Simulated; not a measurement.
Species: Rf6+. Configuration: [Rn] 5f11 6d1 (not the ground configuration). Method: scalar-relativistic Kohn-Sham, LDA (Slater exchange, Perdew-Wang correlation), spin-polarised, spherical densities, finite nucleus; open shells are filled with parallel spins first (spin-orbit coupling, left out, can overturn this in heavy ions); Fermi nuclear charge, rms radius 5.95 fm (estimated from 0.836 A^(1/3) + 0.57 fm); computed with a radial shooting solver on a logarithmic mesh with Libxc functionals.

Unscreened Slater integrals over Kohn-Sham orbitals (cm^-1). They are taken over the spin-up orbitals.

F0(6d,6d): 114080
F2(6d,6d): 62732
F4(6d,6d): 42920
F0(6d,5f): 138360
F2(6d,5f): 46515
F4(6d,5f): 24483
G1(6d,5f): 18768
G3(6d,5f): 16440
G5(6d,5f): 13149
F0(6d,6p): 126840
F2(6d,6p): 65029
G1(6d,6p): 73975
G3(6d,6p): 47220
F0(6d,6s): 133280
G2(6d,6s): 37933
F0(5f,5f): 228280
F2(5f,5f): 115980
F4(5f,5f): 76916
F6(5f,5f): 56959
F0(5f,6p): 170950
F2(5f,6p): 72371
G2(5f,6p): 39044
G4(5f,6p): 30475
F0(5f,6s): 196620
G3(5f,6s): 55409
F0(6p,6p): 148130
F2(6p,6p): 81747
F0(6p,6s): 160830
G1(6p,6s): 98494
F0(6s,6s): 179690

Derived for the open shells (J is the average intra-shell exchange parameter used in DFT+U). 5f: F4/F2 = 0.663, F6/F2 = 0.491, J = (286 F2 + 195 F4 + 250 F6)/6435 = 9698 cm^-1. 6d: Racah B = F2/49 - 5 F4/441 = 793.6 cm^-1, C = 35 F4/441 = 3406 cm^-1, C/B = 4.29, F4/F2 = 0.684, J = (F2 + F4)/14 = 7547 cm^-1.

Run time: the run behind this took 0.43 s of wall time on one thread (processor not recorded).
